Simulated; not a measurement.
`F[Si](F)(Cl)[SiH](Cl)Cl` + `OC(F)(F)F` → `FC(F)(F)O[SiH](Cl)Cl` + `F[SiH](F)Cl`  (cleavage of the Si–Si bond)

Calculated with an electronic-structure code (gas phase, PBE0-D4/def2-TZVP geometries, no zero-point term in ΔE). CCSD(T)/CBS adds triple-zeta CCSD(T) − MP2 to the extrapolated MP2 energy (def2 sets, frozen cores). This one scheme is used for every species. Functionals use def2-TZVPP. B3LYP here is the variant with VWN-RPA as its local correlation; programs differ in this. One conformer a species, not always the lowest.

`F[Si](F)(Cl)[SiH](Cl)Cl`:

Cartesian coordinates in Å:
```
F 1.921 -1.012 0.810
Si 1.143 0.207 0.170
F 1.919 0.605 -1.150
Cl 1.202 1.767 1.456
Si -1.063 -0.389 -0.320
Cl -1.966 -0.890 1.440
Cl -1.967 1.240 -1.152
H -1.187 -1.528 -1.255
```

`OC(F)(F)F`:

```xyz
6

O    -0.909    0.250   -0.548
C     0.149    0.062    0.253
F     0.263   -1.211    0.653
F     0.008    0.827    1.319
F     1.304    0.377   -0.349
H    -0.815   -0.305   -1.330
```

`FC(F)(F)O[SiH](Cl)Cl`:

```xyz
9

F     1.157    0.498   -2.170
C     0.480   -0.211   -1.281
F     0.925   -1.463   -1.322
F    -0.808   -0.229   -1.657
O     0.634    0.323   -0.064
Si   -0.422    0.335    1.209
Cl   -0.996   -1.554    1.655
Cl    0.628    1.147    2.730
H    -1.600    1.154    0.900
```

`F[SiH](F)Cl`:

Z-matrix (Å, degrees):
```
Si
F 1 1.577
Cl 1 2.018 2 109.0
F 1 1.577 2 107.6 3 118.1
H 1 1.465 2 109.8 3 -122.4
```

| level | ΔE (kJ/mol) | difference from CCSD(T)/CBS |
| --- | --- | --- |
| PBE-D4 | -80.5 | 29.6 |
| r2SCAN-D4 | -104.2 | 5.9 |
| PBE0-D4 | -89.3 | 20.8 |
| B3LYP-D4 | -101.5 | 8.6 |
| ωB97X-V | -106.3 | 3.8 |
| ωB97M-V | -112.1 | -2.0 |
| B2PLYP | -112.5 | -2.4 |
| PBE | -83.6 | 26.5 |
| r2SCAN | -104.9 | 5.2 |
| PBE0 | -92.4 | 17.7 |
| B3LYP | -106.8 | 3.3 |
| HF/def2-TZVPP | -129.6 | -19.5 |
| MP2/def2-TZVPP | -117.5 | -7.4 |
| SCS-MP2/def2-TZVPP | -119.6 | -9.5 |
| CCSD/def2-TZVPP | -115.0 | -4.9 |
| CCSD(T)/def2-TZVPP | -112.1 | -2.0 |
| HF/def2-QZVPP | -132.0 | -21.9 |
| MP2/def2-QZVPP | -117.2 | -7.1 |
| SCS-MP2/def2-QZVPP | -119.2 | -9.1 |
| HF/CBS(def2) | -132.4 | -22.3 |
| MP2/CBS(def2) | -115.4 | -5.3 |
| CCSD/CBS(def2) | -112.9 | -2.8 |
| CCSD(T)/CBS | -110.1 | 0 |

Largest T1 diagnostic among the species: 0.011.

The D4 term adds +5.3 kJ/mol with B3LYP and +3.1 kJ/mol with PBE0; it sums over pairs of atoms, weighted by their polarisabilities, and B3LYP, whose exchange is more repulsive, gets the larger term. In def2-TZVPP, CCSD(T) changes the Hartree–Fock value by +17.4 kJ/mol (the triples alone add +2.8 kJ/mol) and MP2 changes it by +12.1 kJ/mol.

CCSD(T)/CBS has its own doubt, a few kJ/mol and more with outer-core shells, so smaller differences from it don't rank the levels.

Wall-clock times of runs on species here (5 to 9 atoms): PBE-D4/def2-TZVPP single point (4 runs), 1.4 to 5.5 s each on 2 threads, plus one NVIDIA H100 GPU for 2 of the runs; B97M-V/def2-TZVPP single point (3 runs), 3.9 to 10 s each on 2 threads, plus one NVIDIA H100 GPU for one of the runs; r2SCAN-D4/def2-TZVPP single point (4 runs), 2.7 to 7 s each on 2 threads, plus one NVIDIA H100 GPU for 2 of the runs; MP2/def2-QZVPP single point (3 runs), 3.6 to 15 s each on 2 threads, plus one NVIDIA H100 GPU for one of the runs; PBE0-D4/def2-TZVP relaxation (4 runs), 16 to 63 s each on 2 threads, plus one NVIDIA H100 GPU for 2 of the runs; CCSD(T)/def2-QZVPP single point, 89 s on one NVIDIA H100 GPU, with 2 threads. The processor was AMD EPYC 7R13 (where recorded). Some hosts and some GPUs were shared, so the times are rough. The program was a development build.
